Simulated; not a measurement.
Values are calculated unless marked as measured or tabulated.
Pa LXXVIII, 14 electrons, occupied as [Ne] 3s2 3p2. Code: a radial shooting solver on a logarithmic mesh with Libxc functionals. Model: Dirac Kohn-Sham, exchange-only PBE, spin-unpolarised, spherical densities, finite nucleus; open shells fill j = l - 1/2 first; Fermi nuclear charge, rms radius 5.6995 fm.

Normalised radial functions P(r) = r R(r) (large component), r in bohr:

```
   r/bohr * 2s1/2 (the largest magnitude, 4.21, reaches the edge; | marks zero)
 0.001298                             |        *
 0.001802                             |         *
 0.002481                             |           *
 0.003417                             |             *
 0.004705                             |              *
 0.006479                             |              *
 0.008995                             |            *
  0.01239                             |       *
  0.01706                             *
  0.02349                  *          |
  0.03261        *                    |
  0.04491  *                          |
  0.06185    *                        |
  0.08517             *               |
   0.1182                      *      |
   0.1628                           * |
   0.2242                             *
   0.3088                             *
   0.4286                             *
```

2s1/2: eigenvalue -27930 eV, 1 radial node at r = 0.0170 bohr, <r> = 0.0569 bohr, 90 % of the charge inside 0.0898 bohr.

Cost: the run behind this took 0.06 s of wall time on one thread (processor not recorded).
